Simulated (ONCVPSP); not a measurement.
# Debugging a pseudopotential input (curium, ONCVPSP 4.0.1)

Command:

```bash
oncvpsp.x < Cm.dat > Cm.out
```

Input:

```
# ATOM AND REFERENCE CONFIGURATION
# atsym  z   nc   nv     iexc    psfile
  Cm 96.00   14    4  -001012      upf
#
#   n    l    f
    1    0    2.00
    2    0    2.00
    2    1    6.00
    3    0    2.00
    3    1    6.00
    3    2   10.00
    4    0    2.00
    4    1    6.00
    4    2   10.00
    4    3   14.00
    5    0    2.00
    5    1    6.00
    5    2   10.00
    5    3    7.00
    6    0    2.00
    6    1    6.00
    6    2    1.00
    7    0    1.00
#
# PSEUDOPOTENTIAL AND OPTIMIZATION
# lmax
    2
#
#   l,   rc,      ep,       ncon, nbas, qcut
    0    2.50    0.00    5    9    4.40
    1    2.30    0.00    5   11    4.80
    2    3.25    0.00    4    9    5.50
#
# LOCAL POTENTIAL
# lloc, lpopt,  rc(5),   dvloc0
    4    5    1.85    4.00
#
# VANDERBILT-KLEINMAN-BYLANDER PROJECTORs
# l, nproj, debl
    0    2    3.30
    1    2    0.50
    2    2    1.60
#
# MODEL CORE CHARGE
# icmod, fcfact, rcfact
    3    3.00    1.60
#
# LOG DERIVATIVE ANALYSIS
# epsh1, epsh2, depsh
   -4.00    5.00    0.02
#
# OUTPUT GRID
# rlmax, drl
    6.00    0.01
#
# TEST CONFIGURATIONS
# ncnf
    4
# nvcnf
#   n    l    f
    4
    6    0    2.00
    6    1    6.00
    6    2    1.00
    7    0    2.00
#
    4
    6    0    2.00
    6    1    6.00
    6    2    1.00
    7    0    0.00
#
    4
    6    0    2.00
    6    1    6.00
    6    2    0.00
    7    0    0.00
#
    4
    6    0    2.00
    6    1    5.00
    6    2    1.00
    7    0    2.00
#
```

This is an input that runs to its end, with one change: nbas of l = 1 set to 11.

**Question.** How does the run end?

**Answer.** The program refuses the input: "test_data: must have ncon+3 <= nbas <= ncon+5, l= 1".

```
ONCVPSP  (Optimized Norm-Conservinng Vanderbilt PSeudopotential)
scalar-relativistic version 4.0.1

test_data: must have ncon+3 <= nbas <= ncon+5, l=   1
 for nproj=2
ERROR: test_data found   1 ERROR; stopping
```
